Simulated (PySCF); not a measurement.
**Radial density of U⁷³⁺ (uranium, charge +73)**

UHF, [Ar] 3d1, 2D determinant. Calculation: PySCF 2.14, in an even-tempered Gaussian basis (16 s from 24 bohr⁻², ratio 2.5; 10 p from 31 bohr⁻², ratio 2.5; 7 d from 31 bohr⁻², ratio 2.5; 4 f from 110 bohr⁻², ratio 2.7; 3 g from 160 bohr⁻², ratio 2.7); the non-relativistic Hamiltonian (point nucleus).

```tsv
r (bohr)	4πr²ρ (e/bohr)	4πr²(ρα − ρβ)
0.000271	0.4925	0.0000
0.000456	1.347	0.0000
0.000767	3.599	0.0000
0.00129	9.248	0.0000
0.00217	22.26	-0.0001
0.00365	48.02	-0.0001
0.00614	86.38	-0.0002
0.0103	116.7	0.0011
0.0174	112.7	0.0231
0.0292	121.2	0.2733
0.0491	151.0	1.9878
0.0826	77.14	6.9193
0.139	77.92	7.2091
0.234	18.49	0.9862
0.393	0.1843	0.0083
```

A non-relativistic calculation at this Z misses sizeable relativistic shifts. Spin-orbit coupling, absent here, splits the open shell strongly.
